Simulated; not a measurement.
Results of a calculation; reference values are marked as such.
Question: Neutral nobelium, [Rn] 5f14 7s2. Level of theory: non-relativistic Kohn-Sham, exchange-only LDA, spin-polarised, spherical densities, point nucleus (a radial shooting solver on a logarithmic mesh with Libxc functionals). Every spin shell is full or empty, so the densities are truly spherical. Functionals are evaluated on that one density, not self-consistently. Rank these orbital-free kinetic functionals by their error against the exact value of the orbitals, and give that value: Thomas-Fermi, von Weizsacker, TF + vW/9, TF + vW/5, LC94, APBEK, revAPBEK, Thakkar, Pearson, LKT, DePristo-Kress, Ernzerhof.

Answer: Exact: 32772.3 hartree. From best to worst, with 100 (|E| - |E exact|)/|E exact| (equal figures are ties): LC94 +0.04, APBEK +0.05, revAPBEK +0.17, DePristo-Kress -0.20, Ernzerhof -0.45, TF + vW/9 -0.64, Pearson -0.76, Thakkar -0.84, TF + vW/5 +2.26, Thomas-Fermi -4.26, LKT +14.52, von Weizsacker -67.41.

Timing: the calculation behind this took 0.3 s on one thread (processor not recorded).
